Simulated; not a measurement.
Ce16+, 42 electrons, occupied as [Ar] 3d10 4s2 4p5 4d6 4f1 (not the ground configuration).

Method: scalar-relativistic Kohn-Sham, PBEsol, spin-unpolarised, spherical densities, finite nucleus; Fermi nuclear charge, rms radius 4.8771 fm; computed with a radial shooting solver on a logarithmic mesh with Libxc functionals.

Energy parts (eV):
part                      energy
total                 -238287.00
kinetic                252673.87
electron-nucleus      -562425.14
Hartree                 76714.43
exchange-correlation    -5250.16

Orbitals (lengths in bohr, moments of r in powers of bohr):
| orbital | occ. | eigenvalue (eV) | <1/r> | <r^4> |
|---|---|---|---|---|
| 1s | 2 | -40616.77 | 63.31 | 1.777e-06 |
| 2s | 2 | -6807.983 | 14.60 | 0.0002927 |
| 2p | 6 | -6137.402 | 13.83 | 0.0002140 |
| 3s | 2 | -1737.293 | 5.317 | 0.01174 |
| 3p | 6 | -1523.843 | 5.039 | 0.01220 |
| 3d | 10 | -1221.794 | 4.785 | 0.009996 |
| 4s | 2 | -603.3905 | 2.308 | 0.2542 |
| 4p | 5 | -530.4500 | 2.159 | 0.3094 |
| 4d | 6 | -424.9174 | 1.958 | 0.4062 |
| 4f | 1 | -309.1372 | 1.672 | 0.5478 |

The highest occupied level is 4f at -309.14 eV. The electron density at the nucleus is 3.971e+05 e/bohr^3 (large components only). Summed over all electrons, <r^2> = 8.393 bohr^2, which gives a Langevin (diamagnetic) susceptibility term of -6.65 x 10^-6 cm^3/mol.

The calculation behind this took 0.14 s (wall time) on one thread of Arm Neoverse N1. The host was shared with other jobs, which can slow a run.
